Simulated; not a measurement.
All-electron atom: Np in [Rn] 5f4 6d1 7s1 7d1 (not the ground configuration).

Calculated with a radial shooting solver on a logarithmic mesh with Libxc functionals: Dirac Kohn-Sham, LDA (Slater exchange, Perdew-Wang correlation), spin-unpolarised, spherical densities, finite nucleus; open shells fill j = l - 1/2 first; Fermi nuclear charge, rms radius 5.7436 fm.

Energy parts (eV):
| part | energy |
|---|---|
| total | -784927.15 |
| kinetic | 965109.36 |
| electron-nucleus | -2029299.63 |
| Hartree | 292148.23 |
| exchange-correlation | -12885.11 |

Orbitals (lengths in bohr, moments of r in powers of bohr; <r^-3> diverges for s and p1/2; r(max) is where P^2 peaks):
orbital,occ.,eigenvalue (eV),<r^-3>,r(max)
1s1/2,2,-118651.3,-,0.007979
2s1/2,2,-22257.51,-,0.04781
2p1/2,2,-21500.51,-,0.03398
2p3/2,4,-17466.09,36730,0.04304
3s1/2,2,-5641.257,-,0.1350
3p1/2,2,-5290.415,-,0.1248
3p3/2,4,-4358.402,9149,0.1428
3d3/2,4,-3793.417,1631,0.1096
3d5/2,6,-3605.222,1247,0.1144
4s1/2,2,-1448.615,-,0.3002
4p1/2,2,-1288.941,-,0.2958
4p3/2,4,-1044.358,2427,0.3307
4d3/2,4,-787.5402,407.1,0.3182
4d5/2,6,-742.6756,302.7,0.3282
4f5/2,6,-404.6428,75.23,0.2781
4f7/2,8,-392.8389,70.30,0.2824
5s1/2,2,-326.8254,-,0.6216
5p1/2,2,-263.9742,-,0.6384
5p3/2,4,-204.9406,583.3,0.7110
5d3/2,4,-112.3728,81.10,0.7666
5d5/2,6,-103.5995,59.38,0.7904
6s1/2,2,-52.9869,-,1.320
6p1/2,2,-34.6749,-,1.438
6p3/2,4,-25.0369,90.68,1.637
5f5/2,4,-7.9640,6.507,1.014
7s1/2,1,-7.0103,-,3.282
5f7/2,0,-7.0027,5.875,1.034
6d3/2,1,-5.7143,5.767,2.266
6d5/2,0,-5.1138,3.972,2.381
7d3/2,1,-0.7293,0.2720,10.09
7d5/2,0,-0.6997,0.2063,10.39

The highest occupied level is 7d3/2 at -0.729 eV. The configuration is held as typed, so some empty levels lie below it. The density falls to 0.001 e/bohr^3 at r = 4.77 bohr. Summed over all electrons, <r^2> = 222.1 bohr^2, which gives a Langevin (diamagnetic) susceptibility term of -176 x 10^-6 cm^3/mol. The electron density at the nucleus is 6.725e+06 e/bohr^3.

Cost: the calculation behind this took 0.19 s of wall time on one thread (processor not recorded).
